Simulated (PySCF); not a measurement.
C3H9GeN. Atoms are numbered in the order given.

```xyz
14

C      2.0866    -0.6663     0.0000
Ge     0.4184     0.3427     0.0000
C     -1.0744    -0.2397     1.1682
N     -1.9437    -0.1231     0.0000
C     -1.0744    -0.2397    -1.1682
H      2.6845    -0.4231     0.8909
H      2.6845    -0.4231    -0.8909
H      1.8790    -1.7459     0.0000
H      0.6927     1.8600     0.0000
H     -1.3812     0.3874     2.0213
H     -0.9106    -1.2747     1.5370
H     -2.7654    -0.7237     0.0000
H     -0.9106    -1.2747    -1.5370
H     -1.3812     0.3874    -2.0213
```

Coordinates come from a PBE0-D3(BJ)/def2-SVP optimisation. This is a generated structure with no PubChem entry under its InChIKey; it may be hypothetical.

Calculation: HF/def2-TZVP in PySCF.

ESP charges are fitted to the potential on shells at 1.4 to 2.0 van der Waals radii. Atomic charges (e):

```tsv
atom	meta-Löwdin	ESP fit
C1	-0.53	-0.98
Ge2	0.80	0.66
C3	-0.29	-0.12
N4	-0.40	-0.65
C5	-0.29	-0.12
H6	0.11	0.25
H7	0.11	0.25
H8	0.11	0.25
H9	-0.12	-0.13
H10	0.09	0.05
H11	0.06	0.07
H12	0.20	0.35
H13	0.06	0.07
H14	0.09	0.05
```
